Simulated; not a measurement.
Reactions of C3H10N2, SMILES `CC(N)CN`.

Gas-phase electronic energies from the program, PBE0-D4/def2-TZVP geometries. CBS: MP2 limit from def2 TZ/QZ plus the TZ coupled-cluster correction, frozen cores. This one scheme is used for every species, atoms too. No spin–orbit coupling; open shells (•) take unrestricted orbitals. Spin–orbit coupling would lower the free atoms: a little for C. One conformer a species, not always the lowest.

Q: Order these by ΔE at CCSD(T)/CBS, lowest first. (Best estimate.)
A. `CC(N)CN` + H₂ → `CCCN` + NH₃
B. `CC(N)CN` + H₂ → `NCCN` + CH₄
C. `CC(N)CN` + `N[SiH3]` → `CC(N)N[SiH3]` + CH₃NH₂
D. `CC(N)CN` → 3 C• + 10 H• + 2 N•
E. `CC(N)CN` → `CNCCN`

A: A (-79.6 kJ/mol), B (-53.1 kJ/mol), C (+28.4 kJ/mol), E (+39.5 kJ/mol), D (+5616.4 kJ/mol).

Largest T1 diagnostic: 0.010, for `CC(N)N[SiH3]`.

Wall times of runs on species here: PBE0-D4/def2-TZVP vibrational analysis (8 runs), 0.15 s to 2.6 min each. They ran on 2 to 4 threads of various AMD EPYC, Arm Neoverse and Intel Xeon processors (where recorded). Some shared hosts; development build.
